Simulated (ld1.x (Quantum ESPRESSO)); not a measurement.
## PW91 PAW dataset for cerium, scalar-relativistic all-electron reference.

cerium, PAW, made with ld1.x (Quantum ESPRESSO) 7.5 (PW91, scalar-relativistic). Core [Kr] 4d10, reference 4f1 5s2 5p6 5d1 6s2 6p0. Waves: 5s (bound): rcut 2.15, rcutus 2.90 bohr; 6s (bound): rcut 2.15, rcutus 2.90 bohr; 5p (bound): rcut 2.95, rcutus 3.20 bohr; 6p (bound, empty): rcut 2.95, rcutus 3.20 bohr; 5d (bound): rcut 2.95, rcutus 4.00 bohr; 5d channel at 4.15 Ry: rcut 2.95, rcutus 4.00 bohr; 4f (bound): rcut 1.00, rcutus 1.25 bohr; 4f channel at 0.05 Ry: rcut 1.00, rcutus 1.25 bohr. Local part: all-electron potential smoothed inside 1.90 bohr (lloc = -1). Core correction: Bessel-smoothed model core inside 0.90 bohr. Augmentation charge: BESSEL, radius 1.00 bohr.

All-electron outer shells of the reference configuration (PW91, scalar-relativistic, ld1.x):

| shell | level (eV) | outermost node (bohr) | outermost maximum (bohr) |
| --- | --- | --- | --- |
| 4p | -211.08 | 0.33 | 0.62 |
| 4d | -110.53 | 0.31 | 0.66 |
| 5s | -40.64 | 0.75 | 1.37 |
| 5p | -23.26 | 0.81 | 1.55 |
| 4f | -5.44 | – | 0.71 |
| 6s | -3.78 | 1.82 | 3.72 |
| 5d | -3.10 | 0.92 | 2.18 |
| 6p | -1.38 | 2.15 | 4.90 |

What the tests gave:

```json
{
  "Configuration tests": "test run stopped at test 1 of 7 (negative rho)",
  "Lowest eigenvalue of the overlap operator": "-0.35 (p channel); it is negative, so in a basis up to 400 Ry S is not positive definite and the file is unfit for use"
}
```

The ghost test of this file was not conclusive. Its overlap operator is not positive definite in a basis up to 400 Ry (lowest eigenvalue p -0.35), so the file is unfit for use: the generalised eigenproblem breaks down once the basis is large enough, and its test numbers describe a broken file.

Generation and tests took about 2.3 s on one core of a shared server CPU.
